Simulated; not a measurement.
Values are calculated unless marked as measured or tabulated.
Ionisation of the protactinium ion Pa2+, [Rn] 5f2 6d1, to Pa3+, [Rn] 5f2, under several functionals. Scalar-relativistic Kohn-Sham, spin-polarised, spherical densities, finite nucleus; open shells are filled with parallel spins first (spin-orbit coupling, left out, can overturn this in heavy ions); a radial shooting solver on a logarithmic mesh with Libxc functionals.

functional                                      E(Pa2+) (hartree)  Exc (hartree)  IE (eV)  -e(HOMO) (eV)  <r> HOMO (bohr)  IE error (eV)
revPBE                                                -27190.4546      -462.7266   18.188         14.404            2.772         -0.412
TASK exchange with Perdew-Wang LDA correlation        -27190.8753      -459.1385   16.963         13.545            2.662         -1.637
Wu-Cohen GGA                                          -27188.3379      -460.6001   18.259         14.489            2.764         -0.341
r2SCAN                                                -27193.1803      -462.7036   17.921         14.261            2.757         -0.679
B86b exchange with PBE correlation                    -27191.6505      -463.9029   18.282         14.498            2.775         -0.318
MS2 meta-GGA                                          -27189.4404      -460.5196   18.206         14.444            2.764         -0.394
PBE                                                   -27189.9464      -462.2089   18.270         14.480            2.777         -0.330
PBEsol                                                -27183.2675      -455.5740   18.250         14.481            2.764         -0.350

NIST Atomic Spectra Database: 18.6 eV (semi-empirical). Closest: B86b exchange with PBE correlation. The Delta-SCF values span 1.32 eV, the total energies 9.91 hartree. The highest occupied level is 6d. Open shells are spherical and high-spin; term and fine-structure splittings are not resolved. Spin-orbit splitting is averaged out at the scalar-relativistic level.

Time and hardware: 16 timed runs behind this took 0.3 to 0.36 s of wall time each (median 0.34 s), on one thread (processor not recorded).
